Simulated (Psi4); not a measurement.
C₄H₁₂AlN₂, doublet, geometry from GFN2-xTB (such geometries of metal compounds can be far from the true shape) (the spin is typed, not shown lowest); SVWN/STO-3G (Psi4).

Here is a job for Psi4.
```
memory 2 GB

molecule mol {
0 2
Al   -0.774002   -0.095639   -0.203622
N    -0.242186    1.637287   -0.040412
C    -0.885186    2.729490   -0.747499
C     0.870599    2.091104    0.769836
H    -1.274887    3.480636   -0.050028
H    -0.187309    3.230126   -1.429845
H    -1.716449    2.327628   -1.332043
H     1.648751    2.560565    0.155273
H     0.544115    2.821928    1.519675
H     1.301182    1.230934    1.283349
N     0.149040   -1.648796    0.015907
C    -0.487951   -2.899161    0.386258
C     1.584981   -1.787682   -0.123830
H    -0.307379   -3.676148   -0.366229
H    -0.115767   -3.267575    1.350113
H    -1.564886   -2.733083    0.468801
H     2.050716   -2.103443    0.817971
H     1.839698   -2.527374   -0.892550
H     2.001608   -0.822827   -0.414462
}

set {
  basis sto-3g
  reference uks
  dft_spherical_points 590
}

energy('svwn')
print_variables()
```

What the program printed (banner, timings and long lists left out):

```
   => Loading Basis Set <=

    Name: STO-3G
    Role: ORBITAL
    Keyword: BASIS

         ---------------------------------------------------------
                                   SCF
               by Justin Turney, Rob Parrish, Andy Simmonett
                          and Daniel G. A. Smith
                              UKS Reference
         ---------------------------------------------------------

  ==> Geometry <==

    Molecular point group: c1
    Full point group: C1

    Geometry (in Angstrom), charge = 0, multiplicity = 2:

       Center              X                  Y                   Z               Mass
    ------------   -----------------  -----------------  -----------------  -----------------
         AL          -0.731020586879    -0.090328071945    -0.192314464013    26.981538530000
         N           -0.199204586879     1.642597928055    -0.029104464013    14.003074004430
         C           -0.842204586879     2.734800928055    -0.736191464013    12.000000000000
         C            0.913580413121     2.096414928055     0.781143535987    12.000000000000
         H           -1.231905586879     3.485946928055    -0.038720464013     1.007825032230
         H           -0.144327586879     3.235436928055    -1.418537464013     1.007825032230
         H           -1.673467586879     2.332938928055    -1.320735464013     1.007825032230
         H            1.691732413121     2.565875928055     0.166580535987     1.007825032230
         H            0.587096413121     2.827238928055     1.530982535987     1.007825032230
         H            1.344163413121     1.236244928055     1.294656535987     1.007825032230
         N            0.192021413121    -1.643485071945     0.027214535987    14.003074004430
         C           -0.444969586879    -2.893850071945     0.397565535987    12.000000000000
         C            1.627962413121    -1.782371071945    -0.112522464013    12.000000000000
         H           -0.264397586879    -3.670837071945    -0.354921464013     1.007825032230
         H           -0.072785586879    -3.262264071945     1.361420535987     1.007825032230
         H           -1.521904586879    -2.727772071945     0.480108535987     1.007825032230
         H            2.093697413121    -2.098132071945     0.829278535987     1.007825032230
         H            1.882679413121    -2.522063071945    -0.881242464013     1.007825032230
[...]
      Ntotal   =   62.9999952075 ; deviation = -4.792e-06

   @Spin Contamination Metric:   1.904190714E-03
   @S^2 Expected:                7.500000000E-01
   @S^2 Observed:                7.519041907E-01
   @S   Expected:                5.000000000E-01
   @S   Observed:                5.000000000E-01

    Orbital Energies [Eh]
    ---------------------

    Alpha Occupied:

[...]
    Alpha Virtual:

[...]
      51A      0.548895

    Beta Occupied:

[...]
      31A     -0.042411

    Beta Virtual:

[...]
    Final Occupation by Irrep:
              A
    DOCC [    31 ]
    SOCC [     1 ]
    NA   [    32 ]
    NB   [    31 ]

  @DF-UKS Final Energy:  -503.02363236972428

   => Energetics <=

    Nuclear Repulsion Energy =            360.1826249441594427
    One-Electron Energy =               -1411.6848650027259282
    Two-Electron Energy =                 605.0612266026588486
    DFT Exchange-Correlation Energy =     -56.5826189138166669
    Empirical Dispersion Energy =           0.0000000000000000
    VV10 Nonlocal Energy =                  0.0000000000000000
    Total Energy =                       -503.0236323697242824

  UHF NO Occupations:
  HONO-2 :   30  A 1.9997469
  HONO-1 :   31  A 1.9993339
  HONO-0 :   32  A 1.0000000
  LUNO+0 :   33  A 0.0006661
  LUNO+1 :   34  A 0.0002531
  LUNO+2 :   35  A 0.0000219
  LUNO+3 :   36  A 0.0000045

Computation Completed

Properties will be evaluated at   0.000000,   0.000000,   0.000000 [a0]

Properties computed using the SCF density matrix

 Multipole Moments:

 ------------------------------------------------------------------------------------
     Multipole            Electronic (a.u.)      Nuclear  (a.u.)        Total (a.u.)
 ------------------------------------------------------------------------------------

 L = 1.  Multiply by 2.5417464519 to convert [e a0] to [Debye]
 Dipole X            :         -5.3469102            5.1170609           -0.2298492
 Dipole Y            :         -0.6606931            0.6322862           -0.0284068
 Dipole Z            :         -1.4066495            1.3461819           -0.0604677
 Magnitude           :                                                    0.2393616

 ------------------------------------------------------------------------------------

  Variable Map:
  ----------------------------------------------------------------------------
[...]
  Array Variable Map:
  ----------------------------------------------------------------------------
[...]
[...]
```
